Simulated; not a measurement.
# A family of molecules: the dipole moment

One atom is swapped for its congeners: CH4BO2 `CO[B]O`; CH4AlO2 `C[O][Al][OH]`; CH4GaO2 `C[O][Ga][OH]`; CH4InO2 `C[O][In][OH]`. All are doublets with charge 0.

Shapes, held fixed at every level: PBE0-D4/def2-TZVP. Flexible molecules stand in one conformer, not always the lowest. Programs: an electronic-structure code. Values in D.

Task: How should the dipole moment change along the series?

Result: At wB97M-V/def2-TZVPP the dipole moment isn't monotonic: it is largest for In and smallest for Ga (2.13 and 1.77 D). 1 of 4 levels show this order throughout; 1 agree on the largest and the smallest. Open shells run unrestricted unless RO is named. For atoms past krypton def2 sets carry core potentials with scalar relativity. Relativity is left out for Ga unless named.

| level | CH4BO2 | CH4AlO2 | CH4GaO2 | CH4InO2 |
| --- | --- | --- | --- | --- |
| PBE-D4/def2-TZVPP | 2.01 | 1.58 | 1.74 | 2.03 |
| r2SCAN-D4/def2-TZVPP | 2.00 | 1.67 | 1.74 | 2.07 |
| B3LYP-D4/def2-TZVPP | 2.02 | 1.84 | 1.84 | 2.21 |
| wB97M-V/def2-TZVPP | 2.04 | 1.96 | 1.77 | 2.13 |

Cost: 16 timed runs behind this (inputs of 8 atoms) took 1.1 to 16 s of wall time each (median 5 s), on 2 to 4 threads of AMD EPYC 7R13 or Arm Neoverse V1 (where recorded). Some hosts were shared, and the program was a development build.
